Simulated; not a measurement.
The bohrium ion Bh+ inside a hard spherical wall (all orbitals vanish at R), configuration held at [Rn] 5f14 6d4 7s2 and not refilled when levels cross. Calculated with a radial shooting solver on a logarithmic mesh with Libxc functionals: scalar-relativistic Kohn-Sham, r2SCAN, spin-unpolarised, spherical densities, finite nucleus; meta-GGA in the generalised Kohn-Sham scheme; Fermi nuclear charge, rms radius 5.97 fm (estimated from 0.836 A^(1/3) + 0.57 fm). Eigenvalues in eV, with the zero of energy where the potential of the charges vanishes at infinity; a dash marks a level that is unbound or too diffuse for the functional's potential to be trusted. A positive occupied level is held by the wall or, in an anion where self-interaction has pushed it up, behind a barrier. The pressure on the wall is -dE/dV.

R (bohr)  E (hartree)  kinetic (hartree)    e(6p)    e(5f)    e(7s)    e(6d)  e(7p, empty)  e(7d, empty)  pressure (GPa)
free      -41484.6868          52915.288  -54.447  -46.656  -15.171  -13.095        -6.675             -               0
20        -41484.6868          52915.288  -54.447  -46.656  -15.171  -13.095        -6.675             -        < 0.0001
15        -41484.6868          52915.288  -54.447  -46.656  -15.171  -13.095        -6.675             -        < 0.0001
10        -41484.6868          52915.288  -54.447  -46.655  -15.171  -13.094        -6.660        -0.674        0.000452
7         -41484.6843          52915.319  -54.343  -46.547  -15.084  -13.003        -6.244         2.449           0.210
5         -41484.6104          52915.908  -52.937  -45.042  -13.636  -11.727        -2.750        12.170            11.9
4         -41484.2863          52917.802  -49.795  -41.544   -9.235   -8.515         5.669        28.370            97.8
2         -41464.8197          53001.255    2.706   11.772   126.72   64.854        193.53        271.26           29000

Run times: 8 timed runs behind this took 0.15 to 0.2 s of wall time each (median 0.16 s), on one thread (processor not recorded).
